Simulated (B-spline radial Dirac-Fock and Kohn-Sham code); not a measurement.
**Neutral neptunium: differential elastic cross section for electrons at 200 keV**

These are calculated numbers from a radial B-spline solver; the model is relativistic (Dirac) partial waves in the static field of the Dirac-Fock atom with Furness-McCarthy exchange, without polarisation or absorption potentials.

```
θ (°)  dσ/dΩ (a₀²/sr)  Sherman function
    0            2170             0.000
    1             150             0.000
    2            24.7             0.000
    3            7.38             0.000
    5            1.46             0.000
    7           0.474             0.000
   10           0.140             0.001
   15          0.0326             0.004
   20          0.0116             0.011
   25         0.00521             0.020
   30         0.00273             0.028
   40         0.00104             0.032
   50        0.000531             0.006
   60        0.000320            -0.050
   70        0.000213            -0.128
   80        0.000151            -0.219
   90        0.000112            -0.314
  100        8.62e-05            -0.405
  110        6.80e-05            -0.483
  120        5.50e-05            -0.538
  130        4.57e-05            -0.559
  140        3.90e-05            -0.538
  150        3.43e-05            -0.466
  160        3.11e-05            -0.346
  170        2.94e-05            -0.184
  180        2.88e-05             0.000
```

Task: What integrated cross sections go with this distribution?

Result: The total elastic cross section is 0.779 a₀², the first transport cross section 0.00247 a₀² and the second, weighted with (3/2) sin²θ, 0.00554 a₀². The mean deflection is ⟨1 − cos θ⟩ = 0.00317, and 0.048 % of the collisions scatter beyond 90°.
